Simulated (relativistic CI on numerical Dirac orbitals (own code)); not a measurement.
**Energy levels of Bh²³⁺**

Computed by Dirac-Coulomb-Breit CI, orbitals from a KLI potential per configuration, QED by a radiative potential, unscaled Slater integrals (own radial code, finite nucleus).

CI space (outside the closed core [Xe] 4f14 5d10): 5f4 6s2, 5f6, 5f5 6s, 5f4 6s 6p, 5f3 6s2 6p, 5f5 6p, 5f3 6s 6p2, 5f3 6s2 5g, 5f3 6s2 6d, 5f2 6s2 6p 6d, 5f3 6s2 7s, 5f3 6s2 7d, 5f3 6s2 8s, 5f2 6s2 6p2, 5f2 6s 6p3, 5f 6s2 6p3, 5f 6s2 5g 6p2, 5f 6s2 6p2 6d, 5f 6s2 6p2 7s. Double excitations out of closed p, d and f shells are left out; levels of such configurations are missing from the list, as are those of other unlisted configurations, and high levels can miss mixing partners.

The lowest level is 5f4 6s2 5I_4, with 54 % of that term; Hund's rules for 5f4 6s2 give 5I with J = 4, in agreement.

| No. | Configuration | Term | J | E (eV) | % | Next component (%) |
| --- | --- | --- | --- | --- | --- | --- |
| 1 | 5f4 6s2 | 5I | 4 | 0.0000 | 54 | 33 3H |
| 2 | 5f4 6s2 | 3F | 2 | 2.5804 | 34 | 18 3D |
| 3 | 5f4 6s2 | 5I | 5 | 3.8986 | 78 | 18 3H |
| 4 | 5f4 6s2 | 5I | 4 | 5.6663 | 27 | 24 3G |
| 5 | 5f4 6s2 | 5I | 6 | 5.8880 | 52 | 31 3K |
| 6 | 5f4 6s2 | 5F | 1 | 5.9171 | 65 | 29 3D |
| 7 | 5f4 6s2 | 3K | 7 | 6.6631 | 37 | 29 3L |
| 8 | 5f4 6s2 | 5F | 3 | 6.6846 | 38 | 35 3G |
| 9 | 5f4 6s2 | 5G | 2 | 6.8837 | 44 | 16 5F |
| 10 | 5f4 6s2 | 5G | 3 | 7.1342 | 47 | 23 3F |
| 11 | 5f4 6s2 | 3M | 8 | 7.1393 | 26 | 26 3K |
| 12 | 5f4 6s2 | 3P | 0 | 7.6136 | 53 | 38 5D |
| 13 | 5f4 6s2 | 5S | 2 | 7.6425 | 31 | 31 3P |
| 14 | 5f4 6s2 | 3G | 5 | 8.5561 | 28 | 18 3I |
| 15 | 5f4 6s2 | 3K | 6 | 9.5839 | 46 | 41 5I |
| 16 | 5f4 6s2 | 5F | 4 | 9.6528 | 36 | 19 3F |
| 17 | 5f4 6s2 | 5I | 7 | 10.4867 | 52 | 40 3L |
| 18 | 5f5(6H°) 6s | 7H° | 2 | 10.6084 | 42 | 37 5G° |
| 19 | 5f4 6s2 | 5D | 1 | 11.0330 | 69 | 30 3P |
| 20 | 5f4 6s2 | 3M | 8 | 11.1488 | 39 | 38 5I |
| 21 | 5f4 6s2 | 5G | 4 | 11.2877 | 25 | 20 3F |
| 22 | 5f4 6s2 | 3H | 4 | 11.4900 | 30 | 27 5G |
| 23 | 5f4 6s2 | 5F | 2 | 11.6823 | 44 | 26 1D |
| 24 | 5f5(6H°) 6s | 7H° | 3 | 11.7789 | 31 | 26 5G° |
| 25 | 5f4 6s2 | 3G | 3 | 11.8709 | 42 | 26 5G |
| 26 | 5f4 6s2 | 5G | 5 | 11.8895 | 35 | 20 3G |
| 27 | 5f4 6s2 | 5F | 5 | 12.0759 | 34 | 31 3I |
| 28 | 5f4 6s2 | 3F | 2 | 12.0931 | 28 | 24 5S |
| 29 | 5f4 6s2 | 3H | 6 | 12.1773 | 36 | 26 5G |
| 30 | 5f4 6s2 | 3P | 1 | 12.3854 | 61 | 22 5F |
| 31 | 5f4 6s2 | 5D | 3 | 12.3882 | 31 | 26 3F |
| 32 | 5f4 6s2 | 3M | 9 | 13.0184 | 70 | 30 3L |
| 33 | 5f4 6s2 | 3L | 8 | 13.0645 | 64 | 31 1L |
| 34 | 5f4 6s2 | 3F | 4 | 13.1276 | 49 | 14 1G |
| 35 | 5f4 6s2 | 3P | 0 | 13.2777 | 90 | 9 5D |
| 36 | 5f4 6s2 | 5D | 2 | 13.2784 | 33 | 22 1D |
| 37 | 5f4 6s2 | 3H | 5 | 13.3619 | 50 | 20 5G |
| 38 | 5f4 6s2 | 3F | 2 | 13.5739 | 34 | 19 3D |
| 39 | 5f4 6s2 | 3I | 6 | 13.6869 | 57 | 29 3H |
| 40 | 5f4 6s2 | 3I | 7 | 14.3735 | 49 | 30 1K |
| 41 | 5f5(6H°) 6s | 7H° | 4 | 14.3817 | 58 | 22 5G° |
| 42 | 5f4 6s2 | 3F | 3 | 14.5439 | 36 | 31 3D |
| 43 | 5f5(6H°) 6s | 7H° | 3 | 14.7382 | 37 | 14 7F° |
| 44 | 5f5(6F°) 6s | 7F° | 2 | 14.7502 | 38 | 21 5F° |
| 45 | 5f4 6s2 | 3H | 6 | 14.7758 | 43 | 29 1I |
| 46 | 5f5(6F°) 6s | 7F° | 1 | 14.9929 | 55 | 20 5F° |
| 47 | 5f4 6s2 | 3H | 4 | 15.0914 | 31 | 23 3G |
| 48 | 5f4 6s2 | 3M | 10 | 15.2131 | 61 | 39 1N |
| 49 | 5f5(6F°) 6s | 7F° | 0 | 15.2808 | 65 | 26 5D° |
| 50 | 5f4 6s2 | 3H | 4 | 15.3998 | 44 | 16 3F |
| 51 | 5f4 6s2 | 3K | 7 | 15.5490 | 59 | 23 5I |
| 52 | 5f4 6s2 | 5G | 6 | 15.5555 | 40 | 39 3K |
| 53 | 5f4 6s2 | 3H | 5 | 16.0438 | 53 | 19 3G |
| 54 | 5f5(6H°) 6s | 7H° | 5 | 16.0735 | 61 | 10 5I° |
| 55 | 5f4 6s2 | 3G | 4 | 16.1369 | 51 | 15 3H |
| 56 | 5f4 6s2 | 3F | 3 | 16.1645 | 39 | 33 3G |
| 57 | 5f4 6s2 | 5I | 8 | 16.1710 | 39 | 26 3M |
| 58 | 5f4 6s2 | 3I | 5 | 16.2739 | 38 | 24 1H |
| 59 | 5f4 6s2 | 3F | 2 | 16.7117 | 41 | 24 1D |
| 60 | 5f4 6s2 | 3G | 3 | 16.8161 | 28 | 28 5D |
| 61 | 5f5(6F°) 6s | 7F° | 4 | 16.9958 | 42 | 18 5F° |
| 62 | 5f5(6H°) 6s | 7H° | 6 | 17.0829 | 44 | 21 5I° |
| 63 | 5f5(6H°) 6s | 5H° | 3 | 17.1123 | 29 | 27 3G° |
| 64 | 5f4 6s2 | 5D | 0 | 17.2920 | 49 | 29 3P |
| 65 | 5f4 6s2 | 1L | 8 | 17.3244 | 53 | 45 3K |
| 66 | 5f5(4I°) 6s | 5I° | 7 | 17.4814 | 19 | 17 7H° |
| 67 | 5f5(2F°) 6s | 3F° | 2 | 17.5936 | 28 | 20 7H° |
| 68 | 5f4 6s2 | 3K | 7 | 17.7662 | 64 | 32 3I |
| 69 | 5f5(4I°) 6s | 5I° | 8 | 17.7870 | 25 | 20 3K° |
| 70 | 5f4 6s2 | 3F | 3 | 17.9506 | 51 | 28 3D |

Energies count from the lowest computed level; ° marks odd parity. Percentages are summed over parent terms; the parents shown are those of the largest component, closed shells are left out there.

The mean weight of the leading LS term, summed over parents, in these 70 levels is 44 %, and that of the leading jj configuration (from the same eigenvectors) 78 %, so jj coupling describes them better and the LS labels are nominal.

At this charge transitions that keep the count of f electrons are usually good to a few per cent. Terms inside the open d or f shell come out 10 to 20 % too wide with unscaled integrals. Levels that differ in their count of f electrons can be misplaced by several ten thousand cm⁻¹, since the correlation energy of f electrons is missing or only estimated; rates across such gaps can be off by orders of magnitude.

LS names give the leading component of a level, which can be under half, so a name can repeat, a term be missing and a line seem to break the LS rules.

The run behind this took 11 s on one thread of Arm Neoverse V2. The host was shared with other jobs, which can slow a run.
